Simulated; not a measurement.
input.yaml

```yaml
crystal:
  periodic: [false, false, false]
  atoms:
    - { symbol: Al, position_ang: [0.0, 0.0, 0.0] }
    - { symbol: H, position_ang: [0.0, 0.0, 1.91] }
    - { symbol: F, position_ang: [1.4635, 0.0, -0.845] }
    - { symbol: F, position_ang: [-1.4635, 0.0, -0.845] }
    - { symbol: P, position_ang: [0.1078, -2.446, 0.8135] }
    - { symbol: H, position_ang: [-0.6605, -3.268, -0.0528] }
    - { symbol: H, position_ang: [1.4574, -2.8876, 0.8103] }
    - { symbol: H, position_ang: [0.043, -0.9763, 1.965] }
basis:
  gaussian: { orbitals: "6-31G*" }
hamiltonian:
  xc: pbe
  dispersion: d4
relax:
  f_tol: 0.15
  max_steps: 25
  restrain:
    - { distance: [0, 4], at: 3.48, k: 30.0 }
    - { distance: [7, 1], at: 1.86, k: 30.0 }
    - { distance: [0, 1], at: 1.56, k: 30.0 }
    - { distance: [7, 4], at: 1.42, k: 30.0 }
```

Launched with:

```bash
$ dft run input.yaml --threads 1 --pin off --max-ram 2048MiB --backend cpu --events-out ev --progress --plain --runs-dir out
```

Hardware: 1 thread of AMD EPYC 9B45 (Zen 5), with other jobs on the host.

Roughly how long does this run take, and how much memory?

9.5 s, with a peak of 0.16 GiB, for 10 ionic steps.
